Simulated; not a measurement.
`CS[SiH2][SiH2]N` + `F[SiH2]SS` → `CS[SiH2]S` + `N[SiH2]S[SiH2]F`  (redistribution)

Calculated with an electronic-structure code (gas phase, PBE0-D4/def2-TZVP geometries, no zero-point term in ΔE). CBS: MP2 limit from def2 TZ/QZ plus the TZ coupled-cluster correction, frozen cores. Functionals use def2-TZVPP. B3LYP here is the variant with VWN-RPA as its local correlation; programs differ in this. One conformer a species, not always the lowest.

`CS[SiH2][SiH2]N`:

Cartesian coordinates in Å:
```
C 1.949 1.011 -0.208
S 1.185 0.194 -1.639
Si 0.224 -1.440 -0.643
Si -1.328 -0.541 0.867
N -1.997 0.795 0.024
H 2.478 1.884 -0.588
H 1.198 1.339 0.512
H 2.665 0.351 0.282
H 1.230 -2.309 0.032
H -0.431 -2.212 -1.732
H -2.389 -1.521 1.231
H -0.636 -0.198 2.149
H -1.457 1.238 -0.702
H -2.691 1.408 0.418
```

`F[SiH2]SS`:

```xyz
7

F     0.589   -0.429   -2.310
Si   -0.021   -0.382   -0.834
S     0.435    1.521    0.019
S    -0.587    0.922    1.714
H    -1.485   -0.554   -0.930
H     0.620   -1.450   -0.036
H     0.448    0.371    2.377
```

`CS[SiH2]S`:

Z-matrix (Å, degrees):
```
C
S 1 1.815
H 1 1.090 2 110.6
H 1 1.089 2 106.8 3 -118.8
H 1 1.090 2 110.9 3 122.4
Si 2 2.118 1 99.9 3 -55.2
S 6 2.138 2 113.7 1 58.3
H 6 1.485 2 112.2 1 -57.8
H 6 1.482 2 104.7 1 -178.7
H 7 1.344 6 94.4 2 59.4
```

`N[SiH2]S[SiH2]F`:

Cartesian coordinates in Å:
```
N 0.735 -1.898 0.394
Si 0.909 -0.633 -0.737
S 0.985 1.385 0.046
Si -1.082 1.645 0.362
F -1.826 2.131 -0.965
H 1.466 -2.093 1.060
H -0.172 -2.103 0.781
H 2.217 -0.776 -1.416
H -0.240 -0.716 -1.667
H -1.721 0.364 0.755
H -1.270 2.693 1.388
```

| level | ΔE (kcal/mol) | difference from CCSD(T)/CBS |
| --- | --- | --- |
| r2SCAN-D4 | -44.9 | 0.3 |
| ωB97X-V | -44.3 | 0.9 |
| ωB97M-V | -45.3 | -0.1 |
| B2PLYP | -45.4 | -0.2 |
| PBE0 | -43.1 | 2.1 |
| B3LYP | -43.6 | 1.6 |
| HF/def2-TZVPP | -48.6 | -3.4 |
| CCSD(T)/def2-TZVPP | -45.4 | -0.2 |
| HF/def2-QZVPP | -48.7 | -3.5 |
| SCS-MP2/def2-QZVPP | -47.2 | -2.0 |
| CCSD(T)/CBS | -45.2 | 0 |

Largest T1 diagnostic among the species: 0.012.

From PBE to PBE0 (25 % exact exchange), in def2-TZVPP and without D4, ΔE moves by −2.1 kcal/mol.

CCSD(T)/CBS has its own doubt, a few kJ/mol and more with outer-core shells, so smaller differences from it don't rank the levels.

Wall-clock times of runs on species here (7 to 14 atoms): PBE0-D4/def2-TZVPP single point (4 runs), 2 to 5.5 s each on 2 to 4 threads, plus one NVIDIA H100 GPU for one of the runs; B97M-V/def2-TZVPP single point (2 runs), 7.5 to 11 s each on 2 threads; MP2/def2-QZVPP single point (4 runs), 6.5 to 37 s each on 2 to 4 threads, plus one NVIDIA H100 GPU for one of the runs; CCSD(T)/def2-TZVPP single point (4 runs), 9 s to 4.8 min each on 2 to 4 threads, plus one NVIDIA H100 GPU for one of the runs. They ran on various AMD EPYC, Arm Neoverse and Intel Xeon processors. The hosts and some GPUs were shared, and the program was a development build.
